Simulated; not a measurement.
Lv I, configuration [Rn] 5f14 6d10 7s1.75 7p4.25 (fractional occupations, a model configuration). Method: Dirac Kohn-Sham, PBEsol, spin-unpolarised, spherical densities, point nucleus; open shells fill j = l - 1/2 first; computed with a radial shooting solver on a logarithmic mesh with Libxc functionals.

Unscreened Slater integrals over Kohn-Sham orbitals (cm^-1). Large and small components are both included.

| integral | value |
|---|---|
| F0(7p3/2,7p3/2) | 58644 |
| F2(7p3/2,7p3/2) | 31190 |
| F0(7p3/2,7p1/2) | 67575 |
| G2(7p3/2,7p1/2) | 28004 |
| F0(7p3/2,7s1/2) | 70568 |
| G1(7p3/2,7s1/2) | 26225 |
| F0(7p3/2,6d5/2) | 73437 |
| F2(7p3/2,6d5/2) | 22486 |
| G1(7p3/2,6d5/2) | 8434.7 |
| G3(7p3/2,6d5/2) | 6983.9 |
| F0(7p1/2,7p1/2) | 84430 |
| F0(7p1/2,7s1/2) | 91452 |
| G1(7p1/2,7s1/2) | 60785 |
| F0(7p1/2,6d5/2) | 99339 |
| G3(7p1/2,6d5/2) | 22901 |
| F0(7s1/2,7s1/2) | 101010 |
| F0(7s1/2,6d5/2) | 113060 |
| G2(7s1/2,6d5/2) | 40645 |
| F0(6d5/2,6d5/2) | 135820 |
| F2(6d5/2,6d5/2) | 72816 |
| F4(6d5/2,6d5/2) | 49245 |

Time and hardware: the run behind this needed 0.25 s of wall time on one thread (processor not recorded).
